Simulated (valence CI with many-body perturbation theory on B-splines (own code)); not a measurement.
Level structure of Lr90+

Computed by relativistic CI+MBPT: three valence electrons over a frozen Dirac-Fock core [Ne], a basis of 11 s, 11 p, 9 d, 7 f, 5 g, 2 h, 1 i functions for each j, with the one-electron correlation potential Σ1 (screened to all orders), the two-electron term Σ2, the three-electron term Σ3, Breit, model QED; selected single and double excitations, second order for the rest (own B-spline code, finite nucleus).

The last digits are not significant, and no measured levels were compared; by estimate large intervals hold to a few tenths of a per cent, small ones and those within an open d or f shell to about a per cent.

Levels 1 to 45 of 70, with energies above the lowest level, (3s^2 3p1/2) J=1/2. "Leading %" is the weight of the configuration and term that name the level; weights of strongly mixed levels are sums over their largest components and can fall short. In the jj column 3d3/2^4 stands for four electrons in 3d with j = 3/2.

```
No.  Configuration  Term    J  E (eV)  Leading %  Second component      g                Leading jj
  1          3s²3p   ²P°  1/2     0.0        100                    0.623        3s^2 3p1/2 (100 %)
  2          3s3p²    ⁴P  1/2   295.2         47     33 % 3s3p² ²S  1.997        3s 3p1/2^2 (100 %)
  3          3s²3p   ²P°  3/2  1900.2         99                    1.305         3s^2 3p3/2 (99 %)
  4          3s3p²    ⁴P  3/2  2144.3         85     11 % 3s3p² ²D  1.573     3s 3p1/2 3p3/2 (98 %)
  5          3s3p²    ²D  5/2  2173.4         65     35 % 3s3p² ⁴P  1.305     3s 3p1/2 3p3/2 (99 %)
  6          3s²3d    ²D  3/2  2194.9         34     33 % 3s3p² ²D  0.959     3s 3p1/2 3p3/2 (65 %)
  7          3s3p²    ²P  1/2  2219.9         68     32 % 3s3p² ⁴P  1.296    3s 3p1/2 3p3/2 (100 %)
  8          3s²3d    ²D  3/2  2269.2         63     23 % 3s3p² ²D  0.843         3s^2 3d3/2 (63 %)
  9         3s3p3d   ⁴F°  3/2  2462.0         66   17 % 3s3p3d ²D°  0.588     3s 3p1/2 3d3/2 (93 %)
 10         3s3p3d   ²F°  5/2  2493.5         38   37 % 3s3p3d ⁴F°  0.987    3s 3p1/2 3d3/2 (100 %)
 11            3p³   ²P°  3/2  2496.4         31      18 % 3p³ ²D°  1.160      3p1/2^2 3p3/2 (62 %)
 12         3s3p3d   ⁴D°  1/2  2538.8         52   42 % 3s3p3d ²P°  0.413    3s 3p1/2 3d3/2 (100 %)
 13         3s3p3d   ⁴D°  3/2  2561.6         21   20 % 3s3p3d ²P°  1.250     3s 3p1/2 3d3/2 (70 %)
 14          3s²3d    ²D  5/2  2618.8         99                    1.174         3s^2 3d5/2 (99 %)
 15          3p²3d    ²D  3/2  2816.4         43     32 % 3p²3d ⁴F  0.768      3p1/2^2 3d3/2 (99 %)
 16         3s3p3d   ⁴P°  5/2  2868.5         38   32 % 3s3p3d ⁴D°  1.337    3s 3p1/2 3d5/2 (100 %)
 17         3s3p3d   ²F°  7/2  2893.1         41   36 % 3s3p3d ⁴F°  1.211    3s 3p1/2 3d5/2 (100 %)
 18         3s3p3d   ²F°  5/2  2909.1         49   24 % 3s3p3d ²D°  1.019    3s 3p1/2 3d5/2 (100 %)
 19         3s3p3d   ²P°  3/2  2913.1         39   30 % 3s3p3d ²D°  1.113     3s 3p1/2 3d5/2 (98 %)
 20          3p²3d    ²D  5/2  3218.0         37     18 % 3p²3d ⁴D  1.175      3p1/2^2 3d5/2 (99 %)
 21          3s3p²    ⁴P  5/2  4061.2         65     35 % 3s3p² ²D  1.430        3s 3p3/2^2 (100 %)
 22          3s3p²    ²S  1/2  4119.6         67     21 % 3s3p² ⁴P  1.942        3s 3p3/2^2 (100 %)
 23          3s3p²    ²P  3/2  4130.5         57     32 % 3s3p² ²D  1.175        3s 3p3/2^2 (100 %)
 24            3p³   ²D°  5/2  4363.5         42   23 % 3s3p3d ⁴D°  1.191     3s 3p3/2 3d3/2 (57 %)
 25            3p³   ⁴S°  3/2  4380.7         34      28 % 3p³ ²D°  1.403      3p1/2 3p3/2^2 (62 %)
 26         3s3p3d   ⁴P°  1/2  4395.7         78   10 % 3s3p3d ⁴D°  2.119     3s 3p3/2 3d3/2 (93 %)
 27         3s3p3d   ⁴D°  3/2  4399.4         32   17 % 3s3p3d ⁴P°  1.229     3s 3p3/2 3d3/2 (71 %)
 28         3s3p3d   ²F°  7/2  4406.4         48   42 % 3s3p3d ⁴F°  1.182     3s 3p3/2 3d3/2 (99 %)
 29            3p³   ²P°  1/2  4409.9         63   19 % 3s3p3d ²P°  0.623      3p1/2 3p3/2^2 (63 %)
 30            3p³   ²D°  5/2  4415.0         35   23 % 3s3p3d ⁴F°  1.109     3s 3p3/2 3d3/2 (64 %)
 31         3s3p3d   ²D°  3/2  4456.1         54   16 % 3s3p3d ⁴P°  1.012     3s 3p3/2 3d3/2 (90 %)
 32         3s3p3d   ²F°  5/2  4472.4         48      21 % 3p³ ²D°  1.000     3s 3p3/2 3d3/2 (78 %)
 33         3s3p3d   ²P°  1/2  4486.6         49      28 % 3p³ ²P°  0.614     3s 3p3/2 3d3/2 (71 %)
 34          3p²3d    ²F  5/2  4669.5         43     32 % 3p²3d ⁴F  0.943  3p1/2 3p3/2 3d3/2 (86 %)
 35          3p²3d    ⁴F  3/2  4684.5         40     24 % 3p²3d ⁴D  0.857  3p1/2 3p3/2 3d3/2 (96 %)
 36          3p²3d    ⁴D  1/2  4690.0         80     16 % 3p²3d ²P  0.164  3p1/2 3p3/2 3d3/2 (99 %)
 37          3p²3d    ²G  7/2  4697.7         57     25 % 3p²3d ²F  0.986  3p1/2 3p3/2 3d3/2 (99 %)
 38          3s3d²    ⁴F  3/2  4724.1         38     16 % 3s3d² ²D  0.810         3s 3d3/2^2 (56 %)
 39          3p²3d    ⁴F  5/2  4730.0         25     24 % 3p²3d ²D  1.076  3p1/2 3p3/2 3d3/2 (72 %)
 40          3p²3d    ²P  1/2  4736.5         26     25 % 3p²3d ⁴P  1.716  3p1/2 3p3/2 3d3/2 (72 %)
 41         3s3p3d   ⁴F°  9/2  4737.7        100                    1.305    3s 3p3/2 3d5/2 (100 %)
 42          3s3d²    ⁴F  3/2  4761.6         32     26 % 3p²3d ²D  0.863  3p1/2 3p3/2 3d3/2 (59 %)
 43         3s3p3d   ²D°  5/2  4771.1         44   39 % 3s3p3d ⁴P°  1.330    3s 3p3/2 3d5/2 (100 %)
 44         3s3p3d   ⁴D°  7/2  4782.1         49   40 % 3s3p3d ²F°  1.265     3s 3p3/2 3d5/2 (99 %)
 45          3s3d²    ⁴F  5/2  4782.9         24     17 % 3p²3d ²F  1.053         3s 3d3/2^2 (58 %)
```

The ionisation energy to 3s² ¹S0 of the next ion comes out as 15576 eV (NIST: 15600 ± 300 eV (theoretical)). All 70 levels together are meant to be complete up to 5319.5 eV.

The calculation behind this took 1.7 min on one thread of Arm Neoverse V1. The host was shared with other jobs, which can slow a run.
